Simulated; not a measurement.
Reactions of `C[B](C)[InH2]`.

Gas-phase electronic energies from the program, PBE0-D4/def2-TZVP geometries. CCSD(T)/CBS adds triple-zeta CCSD(T) − MP2 to the extrapolated MP2 energy (def2 sets, frozen cores). This one scheme is used for every species. DFT in def2-TZVPP. def2 core potentials past Kr. For Ge, In, Se, Te outer-core shells are correlated without core-valence functions, which leaves a few kJ/mol of doubt a bond. Scalar relativity is left out up to krypton. Each species was taken in one conformer, which may not be the lowest.

```
                                                                                 reaction  CCSD(T)/CBS(def2) (kcal/mol)
                            `C[B](C)[InH2]` + `CC[SiH3]` → `CB(C)[SiH3]` + `C[CH2][InH2]`                             ?
                                           `C[B](C)[InH2]` + HCl → `C[B](Cl)[InH2]` + CH₄                         -24.7
                                         `C[B](C)[InH2]` + H₂Se → `CB(C)[SeH]` + `[InH3]`                             ?
                            `C[B](C)[InH2]` + `C=CC[TeH]` → `C=C[B](C)[InH2]` + `CC[TeH]`                          -1.1
                  `C[B](C)[InH2]` + `N=C([SiH3])CCl` → `CB(C)CCl` + `N=[C]([SiH3])[InH2]`                          -5.0
`C[B](C)[InH2]` + `[F][Ge]([F])([Cl])[Cl]` → `C[B](Cl)[InH2]` + `[CH3][Ge]([F])([F])[Cl]`                         -13.0
                            `C[B](C)[InH2]` + `FCCOC(F)F` → `C[B]([InH2])CF` + `CCOC(F)F`                             ?
                                          `C[B](C)[InH2]` + `C=S` → `CB(C)C=S` + `[InH3]`                          -8.1
                                 `C[B](C)[InH2]` + `FC1BO1` → `CB(C)F` + `[InH2][CH]1BO1`                         -52.3
                                      `C[B](C)[InH2]` + `N=C=O` → `CB(C)N=C=O` + `[InH3]`                         -30.0
```

Problem. Fill in the missing values. (Estimate.)

Solution. The calculation gave: `C[B](C)[InH2]` + `CC[SiH3]` → `CB(C)[SiH3]` + `C[CH2][InH2]`: +6.5 kcal/mol; `C[B](C)[InH2]` + H₂Se → `CB(C)[SeH]` + `[InH3]`: -23.8 kcal/mol; `C[B](C)[InH2]` + `FCCOC(F)F` → `C[B]([InH2])CF` + `CCOC(F)F`: -1.9 kcal/mol.

Largest T1 diagnostic: 0.018, for `N=C=O`.

Wall times of runs on species here (2 to 13 atoms): PBE0-D4/def2-TZVPP single point (28 runs), 0.2 to 7.5 s each on 2 to 4 threads; PBE0-D4/def2-TZVP relaxation (28 runs), 0.65 s to 3.9 min each on 2 to 4 threads, plus one NVIDIA H100 GPU for one of the runs; CCSD(T)/def2-TZVPP single point (28 runs), 0.25 s to 13 min each on 2 to 4 threads, plus one NVIDIA H100 GPU for 2 of the runs; PBE0-D4/def2-TZVP vibrational analysis (25 runs), 1.5 s to 4.5 min each on 2 to 4 threads, plus one NVIDIA H100 GPU for one of the runs. They ran on various AMD EPYC, Arm Neoverse and Intel Xeon processors (where recorded). Some hosts and some GPUs were shared, and the program was a development build.
